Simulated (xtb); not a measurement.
xtb input (GFN1-xTB):

```bash
xtb mol.xyz --gfn 1 --sp --chrg -1 --uhf 0
```
mol.xyz:
```
5

B     -0.63828070     0.19445736     0.00069969
N      0.63078365    -0.32099861    -0.00354644
H     -1.61807449    -0.55359993    -0.02141969
H     -0.93312821     1.40011256     0.02575142
H      1.32712062     0.42819083     0.01699493
```

End of the output:

```
         :::::::::::::::::::::::::::::::::::::::::::::::::::::
         ::                     SUMMARY                     ::
         :::::::::::::::::::::::::::::::::::::::::::::::::::::
         :: total energy              -6.371990920002 Eh    ::
         :: gradient norm              0.017523163742 Eh/a0 ::
         :: HOMO-LUMO gap              5.241603238798 eV    ::
         ::.................................................::
         :: SCC energy                -6.435347002504 Eh    ::
         :: -> electrostatic           0.181261721533 Eh    ::
         :: repulsion energy           0.064014676166 Eh    ::
         :: dispersion energy         -0.000658593664 Eh    ::
         :: halogen bond corr.         0.000000000000 Eh    ::
         :: add. restraining           0.000000000000 Eh    ::
         :: total charge              -1.000000000000 e     ::
         :::::::::::::::::::::::::::::::::::::::::::::::::::::

           -------------------------------------------------
          |                Property Printout                |
           -------------------------------------------------

    * Orbital Energies and Occupations

         #    Occupation            Energy/Eh            Energy/eV
      -------------------------------------------------------------
         1        2.0000           -0.4178174             -11.3694
         2        2.0000           -0.2727767              -7.4226
         3        2.0000           -0.2203315              -5.9955
         4        2.0000           -0.1722506              -4.6872
         5        2.0000           -0.1170244              -3.1844
         6        2.0000           -0.1054360              -2.8691 (HOMO)
         7                          0.0871894               2.3725 (LUMO)
         8                          0.1831490               4.9837
         9                          0.1889631               5.1419
        10                          0.2134624               5.8086
        11                          0.4162150              11.3258
        12                          0.5307456              14.4423
        13                          0.6666700              18.1410
        14                          0.8953414              24.3635
      -------------------------------------------------------------
                  HL-Gap            0.1926254 Eh            5.2416 eV
             Fermi-level           -0.0091233 Eh           -0.2483 eV

  Mulliken/CM5 charges         n(s)   n(p)   n(d)
     1B     0.07449 -0.11271   0.918  2.008  0.000
     2N    -0.71971 -0.91940   1.545  4.175  0.000
     3H    -0.21977 -0.12078   1.220  0.000  0.000
Note: The following floating-point exceptions are signalling: IEEE_DENORMAL
normal termination of xtb
     4H    -0.22824 -0.13238   1.228  0.000  0.000
     5H     0.09323  0.28527   0.907  0.000  0.000

Wiberg/Mayer (AO) data.
largest (>0.10) Wiberg bond orders for each atom

 ---------------------------------------------------------------------------
     #   Z sym  total        # sym  WBO       # sym  WBO       # sym  WBO
 ---------------------------------------------------------------------------
     1   5 B    3.648 --     2 N    1.806     3 H    0.929     4 H    0.903
     2   7 N    2.844 --     1 B    1.806     5 H    0.994
     3   1 H    0.978 --     1 B    0.929
     4   1 H    0.962 --     1 B    0.903
     5   1 H    1.026 --     2 N    0.994
 ---------------------------------------------------------------------------

Topologies differ in total number of bonds
Writing topology from bond orders to xtbtopo.mol

 dipole moment from electron density (au)
     X       Y       Z
   0.3615   0.6344   0.0161  total (Debye):    1.856

           -------------------------------------------------
          | TOTAL ENERGY               -6.371990920002 Eh   |
          | GRADIENT NORM               0.017523163742 Eh/α |
          | HOMO-LUMO GAP               5.241603238798 eV   |
           -------------------------------------------------

------------------------------------------------------------------------
------------------------------------------------------------------------
 total:
 SCF:
```
